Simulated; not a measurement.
Results of a calculation; reference values are marked as such.
Lr I, configuration [Rn] 5f12.5 6d2 7s2 7p0.5 (fractional occupations, a model configuration).

Code: a radial shooting solver on a logarithmic mesh with Libxc functionals. Model: Dirac Kohn-Sham, PBE, spin-unpolarised, spherical densities, finite nucleus; open shells are shared between the two j in proportion to 2j + 1; Fermi nuclear charge, rms radius 5.95 fm (estimated from 0.836 A^(1/3) + 0.57 fm).

Energy parts (hartree):
part                        energy
total                  -37725.7345
kinetic                 49650.8701
electron-nucleus      -100575.9503
Hartree                 13793.1099
exchange-correlation     -593.7642

Orbitals (lengths in bohr, moments of r in powers of bohr; r(max) is where P^2 peaks):
orbital      occ.  eigenvalue (hartree)    r(max)      <r^2>
1s1/2           2             -5632.248  0.006496  0.0001871
2s1/2           2             -1100.597   0.04045   0.002700
2p1/2           2             -1067.609   0.02771   0.001800
2p3/2           4             -816.6141   0.03820   0.002953
3s1/2           2             -287.7066    0.1151    0.01760
3p1/2           2             -272.1069    0.1056    0.01557
3p3/2           4             -212.5972    0.1261    0.02157
3d3/2           4             -188.1027   0.09607    0.01594
3d5/2           6             -176.9495    0.1013    0.01750
4s1/2           2             -78.17768    0.2550    0.07984
4p1/2           2             -70.80282    0.2498    0.07835
4p3/2           4             -54.43382    0.2882     0.1035
4d3/2           4             -42.83801    0.2746     0.1000
4d5/2           6             -39.98575    0.2850     0.1075
4f5/2           6             -24.70964    0.2364    0.09568
4f7/2           8             -23.90336    0.2408    0.09909
5s1/2           2             -18.57266    0.5156     0.3213
5p1/2           2             -15.45613    0.5243     0.3396
5p3/2           4             -11.10017    0.5995     0.4484
5d3/2           4              -6.54018    0.6301     0.5319
5d5/2           6              -5.89913    0.6531     0.5751
5f5/2     5.35714              -0.80263    0.7496      1.058
5f7/2     7.14286              -0.69883    0.7650      1.127
6s1/2           2              -2.85001     1.066      1.503
6p1/2           2              -1.87433     1.144      1.827
6p3/2           4              -1.14850     1.354      2.672
6d3/2         0.8              -0.15939     1.821      7.184
6d5/2         1.2              -0.12103     1.952      8.713
7s1/2           2              -0.24520     2.735      11.67
7p1/2    0.166667              -0.09501     3.435      20.99
7p3/2    0.333333              -0.05210     4.337      35.33

The highest occupied level is 7p3/2 at -1.418 eV. Summed over all electrons, <r^2> = 98.05 bohr^2, which gives a Langevin (diamagnetic) susceptibility term of -77.7 x 10^-6 cm^3/mol.

Cost: the run behind this needed 0.31 s (wall time) on one thread (processor not recorded).
